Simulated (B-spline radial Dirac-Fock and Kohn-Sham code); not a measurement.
**Cross section and asymmetry of the 5d5/2 subshell of At⁷⁺**

System: At⁷⁺, configuration [Xe] 4f14 5d10. The computed 5d5/2 threshold is 130.2 eV; without correlation, outer thresholds are uncertain by 1 to 2 eV.

Input of the calculation (task.json; shells as n, l, electrons):

```json
{"items": [{
  "Z": 85,
  "q": 7,
  "cfg": [[1, 0, 2], [2, 0, 2], [2, 1, 6], [3, 0, 2], [3, 1, 6], [3, 2, 10], [4, 0, 2], [4, 1, 6], [4, 2, 10], [4, 3, 14], [5, 0, 2], [5, 1, 6], [5, 2, 10]],
  "A": 210,
  "rrms": 5.5391,
  "do": ["binding", "quiet", "photo", "scan"],
  "hv": [60, 80, 192.0, 300, 600, 2000, 2980.0, 2984.4, 3860.0, 5910.0, 9251.7, 16800.0, 23100.0, 32200.0, 38800.0, 59318.2]
}]}
```

Run with: `python xray_run.py task.json out`

The computed values come from a radial atomic solver: independent-particle photoionisation in a Dirac-Hartree-Slater potential with a Latter tail, all multipoles, thresholds from Dirac-Fock ΔSCF. Interchannel coupling and autoionising resonances are not included, so magnitudes near threshold are approximate.

Question: How do σ and β run from threshold to 400 eV kinetic energy?

Answer: The cross section has a minimum of 0.11 Mb near 131 eV kinetic energy, a Cooper minimum, where a dipole matrix element changes sign; it needs a radial node in the bound orbital. It is largest at the lowest energy, 0.932 Mb. β ranges from -0.68 (at 130.9 eV) to 1.86.

| kinetic energy (eV) | σ (Mb) | β |
| --- | --- | --- |
| 1.5 | 0.932 | 1.52 |
| 1.9 | 0.919 | 1.54 |
| 2.3 | 0.903 | 1.57 |
| 2.9 | 0.883 | 1.60 |
| 3.7 | 0.859 | 1.64 |
| 4.6 | 0.830 | 1.67 |
| 5.7 | 0.796 | 1.71 |
| 7.2 | 0.755 | 1.74 |
| 9.0 | 0.707 | 1.78 |
| 11.2 | 0.653 | 1.81 |
| 14.0 | 0.591 | 1.84 |
| 17.5 | 0.524 | 1.86 |
| 21.9 | 0.453 | 1.85 |
| 27.4 | 0.382 | 1.81 |
| 34.2 | 0.315 | 1.70 |
| 42.8 | 0.253 | 1.48 |
| 53.5 | 0.196 | 1.10 |
| 66.9 | 0.153 | 0.54 |
| 83.7 | 0.129 | -0.07 |
| 104.7 | 0.116 | -0.53 |
| 130.9 | 0.114 | -0.68 |
| 163.6 | 0.116 | -0.55 |
| 204.6 | 0.118 | -0.29 |
| 255.8 | 0.118 | 0.00 |
| 319.9 | 0.114 | 0.29 |
| 400.0 | 0.106 | 0.55 |
